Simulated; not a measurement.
Reactions of `[SiH3][O][In]([SH])[Cl]`.

Program: an electronic-structure code. Geometries: PBE0-D4/def2-TZVP. ΔE: electronic, gas phase. CCSD(T)/CBS adds triple-zeta CCSD(T) − MP2 to the extrapolated MP2 energy (def2 sets, frozen cores). This one scheme is used for every species. Functionals use def2-TZVPP. B3LYP here is the variant with VWN-RPA as its local correlation; programs differ in this. Elements past krypton have def2 core potentials. For As, Br, In, Mg, Sn outer-core shells are correlated without core-valence functions, which leaves a few kJ/mol of doubt a bond. Scalar relativity is left out up to krypton. Each species was taken in one conformer, which may not be the lowest.

| reaction | B3LYP-D4 (kJ/mol) | ωB97M-V (kJ/mol) |
| --- | --- | --- |
| `[SiH3][O][In]([SH])[Cl]` + `CBS` → `CB([SiH3])S` + `[OH][In]([SH])[Cl]` | 112 | 115 |
| `[SiH3][O][In]([SH])[Cl]` + `[CH3][Mg][OH]` → `[CH3][In]([SH])[Cl]` + `[OH][Mg][O][SiH3]` | -117 | -116 |
| `[SiH3][O][In]([SH])[Cl]` + `[NH2][SnH2][OH]` → `[OH][SnH2][NH][SiH3]` + `[OH][In]([SH])[Cl]` | 35 | 34 |
| `[SiH3][O][In]([SH])[Cl]` + `C#CN` → `C#CN[SiH3]` + `[OH][In]([SH])[Cl]` | 48 | 49 |
| `[SiH3][O][In]([SH])[Cl]` + HBr → `[SiH3]Br` + `[OH][In]([SH])[Cl]` | 10 | 7 |
| `[SiH3][O][In]([SH])[Cl]` + `[AsH3]` → `[SiH3][AsH2]` + `[OH][In]([SH])[Cl]` | 70 | 70 |
| `[SiH3][O][In]([SH])[Cl]` + `[OH][Mg][N]([SiH3])[SiH3]` → `[SiH3][O][Mg][N]([SiH3])[SiH3]` + `[OH][In]([SH])[Cl]` | -22 | -20 |

Question: Give the CCSD(T)/CBS values in the same order. (Best estimate.)

Answer: Computed: 115, -117, 36, 51, 10, 71, -23 kJ/mol.

Largest T1 diagnostic: 0.015, for `[OH][In]([SH])[Cl]`.

Wall-clock times of runs on species here (2 to 15 atoms): PBE0-D4/def2-TZVPP single point (17 runs), 0.35 to 7 s each on 2 to 4 threads, plus one NVIDIA H100 GPU for one of the runs; PBE0-D4/def2-TZVP vibrational analysis (14 runs), 3.5 s to 3 min each on 2 to 4 threads, plus one NVIDIA H100 GPU for one of the runs. They ran on various AMD EPYC, Arm Neoverse and Intel Xeon processors (where recorded). Some hosts and some GPUs were shared, and the program was a development build.
